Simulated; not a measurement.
`[NH2][AlH][CH2]Br` + HBr → `[NH2][AlH][Br]` + `CBr` at 700 K and 1 bar (ligand exchange at the Al–C bond).

Program: an electronic-structure code. Geometries: PBE0-D4/def2-TZVP. ΔE: electronic, gas phase. CBS: MP2 limit from def2 TZ/QZ plus the TZ coupled-cluster correction, frozen cores. For Br outer-core shells are correlated without core-valence functions, which leaves a few kJ/mol of doubt a bond. Scalar relativity is left out up to krypton. Each species was taken in one conformer, which may not be the lowest. Close contacts that the SMILES don't draw, and that count in the energies: Br···Al 2.84 Å in `[NH2][AlH][CH2]Br`.

```tsv
species	CCSD(T)/CBS energy (Eh)	H − E (kJ/mol)	S (J/(mol·K))
`[NH2][AlH][CH2]Br`	-2911.13923	228.8	454.7
HBr	-2573.91920	36.5	223.7
`[NH2][AlH][Br]`	-2871.94728	140.6	381.2
`CBr`	-2613.17401	130.7	291.4
```

H − E and S are ideal-gas, rigid-rotor, harmonic terms from PBE0-D4/def2-TZVP, for one conformer and one mirror image of each species. 1 Eh = 2625.50 kJ/mol, R = 8.31446 J/(mol·K).

**Question.** By hand: ΔE, ΔH, ΔS and ΔG.

**Answer.** ΔE = (-2871.94728) + (-2613.17401) − (-2911.13923) − (-2573.91920) = -0.06286 Eh = -165.0 kJ/mol. Δ(H − E) = 140.6 + 130.7 − 228.8 − 36.5 = 6.0, so ΔH = -159.0 kJ/mol. ΔS = 381.2 + 291.4 − 454.7 − 223.7 = -5.8 J/(mol·K). ΔG = -159.0 − 700 × (-5.8)/1000 = -154.9 kJ/mol.

**Question.** By hand: the equilibrium constant, and the temperature at which ΔG would vanish if ΔH and ΔS stayed fixed.

**Answer.** log₁₀ K = −ΔG/(RT ln 10) = 11.6. ΔG = 0 at ΔH/ΔS = 27414 K, far beyond where these terms or the molecules hold.

The number of gas molecules stays the same, so ΔS is small and ΔH decides. A doubt of 5 kJ/mol in ΔE shifts log₁₀ K by 0.4 here. Other conformers and mirror images would add mixing entropy, several J/(mol·K) or more a flexible species. These are equilibria of isolated gas molecules and say nothing of rates. Largest T1 diagnostic: 0.009 (customary marks: 0.02 for closed shells, 0.045 for open ones).

Wall-clock times of runs on species here (2 to 9 atoms): PBE0-D4/def2-TZVP relaxation (4 runs), 2.5 to 21 s each; PBE0-D4/def2-TZVP vibrational analysis (4 runs), 3.5 to 80 s each. They ran on 2 to 4 threads of AMD EPYC 7R13 (where recorded). Some hosts were shared, so the times are rough. The program was a development build.
